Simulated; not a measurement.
Gas-phase reaction R1 → P1 + P2, each structure at its B3LYP-D3(BJ)/def2-SVP stationary point, reached from a drawn start (curvature not checked).
R1, C5H14CuN3Si2 (SMILES Cn1ccn(C)[c]1=[Cu][N]([SiH3])[SiH3]) (charge 0, multiplicity 1):
```xyz
25

Cu     0.0299    -0.1081    -0.7244
C     -0.0429     0.2183     1.1433
C     -2.5100     0.3361     1.4095
N     -1.1490     0.3830     1.9190
C     -0.8069     0.5982     3.2441
C      0.5537     0.5683     3.3027
N      0.9986     0.3357     2.0115
C      2.3951     0.2310     1.6203
H     -3.0710    -0.4847     1.8809
H     -2.4645     0.1658     0.3263
H     -3.0271     1.2877     1.6033
H     -1.5484     0.7527     4.0229
H      1.2316     0.6919     4.1426
H      2.9302     1.1654     1.8467
H      2.4349     0.0471     0.5391
H      2.8821    -0.6032     2.1471
N      0.1005    -0.4042    -2.5684
Si     1.6606    -0.6364    -3.2453
Si    -1.4072    -0.5741    -3.3707
H      1.8614     0.0977    -4.5411
H      2.0214    -2.0695    -3.5291
H      2.7217    -0.1395    -2.3019
H     -1.7996    -1.9916    -3.6890
H     -2.5212    -0.0370    -2.5142
H     -1.4736     0.1692    -4.6751
```
P1, CuH6NSi2 (SMILES [SiH3][N]([SiH3])[Cu]) (charge 0, multiplicity 1, Z-matrix in Å and degrees):
```
N
Si 1 1.7299
Si 1 1.7299 2 127.67
H 3 1.4976 1 109.94 2 23.88
H 2 1.4976 1 109.95 3 -23.82
H 3 1.4985 4 108.25 1 -121.73
H 2 1.4985 5 108.26 1 121.73
H 2 1.5010 5 107.20 7 113.57
H 3 1.5011 4 107.15 6 -113.61
Cu 1 1.8384 2 115.68 5 168.02
```
P2, C5H8N2 (SMILES CN1[C]N(C)C=C1) (charge 0, multiplicity 1):
```csv
atom,x (Å),y (Å),z (Å)
C,-0.0004,-0.0050,-0.9788
C,-2.4327,0.2079,-0.5675
N,-1.0596,0.0906,-0.1198
C,-0.6773,0.0639,1.2164
C,0.6782,-0.0532,1.2164
N,1.0594,-0.0925,-0.1198
C,2.4322,-0.2124,-0.5675
H,-3.0419,-0.6341,-0.2004
H,-2.4276,0.1980,-1.6639
H,-2.8847,1.1496,-0.2159
H,-1.3838,0.1281,2.0406
H,1.3852,-0.1110,2.0406
H,3.0391,0.6378,-0.2158
H,2.4256,-0.2212,-1.6639
H,2.8880,-1.1464,-0.2005
```

P less R. No zero-point or thermal terms; singlets are restricted closed shells; no spin–orbit coupling. One arrangement of each flexible species, with no search for the lowest. The spin states of the d-block species are the ones drawn and need not be the lowest.

Frozen-core correlation throughout.

The values were computed with an electronic-structure code (Gaussian basis) for Hartree–Fock, density functionals and correlated methods. All values are computed, each at the level named.

Total energies in hartree:

```
structure  PBE/def2-TZVPP  PBE0/def2-TZVPP  CCSD(T)/def2-SVP
---------  --------------  ---------------  ----------------
R1           -2581.943741     -2582.023139      -2578.843616
P1           -2277.310589     -2277.371939      -2275.028678
P2            -304.524593      -304.548525       -303.709194
```

Q: Work out the reaction energy at each level in eV (1 hartree = 27.21139 eV), and say how far PBE/def2-TZVPP lies from CCSD(T)/def2-SVP.

A: 
- PBE/def2-TZVPP: (-2277.310589) + (-304.524593) − (-2581.943741) = 0.108559 hartree = 2.954 eV
- PBE0/def2-TZVPP: (-2277.371939) + (-304.548525) − (-2582.023139) = 0.102675 hartree = 2.794 eV
- CCSD(T)/def2-SVP: (-2275.028678) + (-303.709194) − (-2578.843616) = 0.105744 hartree = 2.877 eV
PBE/def2-TZVPP less CCSD(T)/def2-SVP: 0.077 eV. CCSD(T)/def2-SVP is the level counted from, the highest shown, and no exact or measured value.

The program is a code for electronic structure.
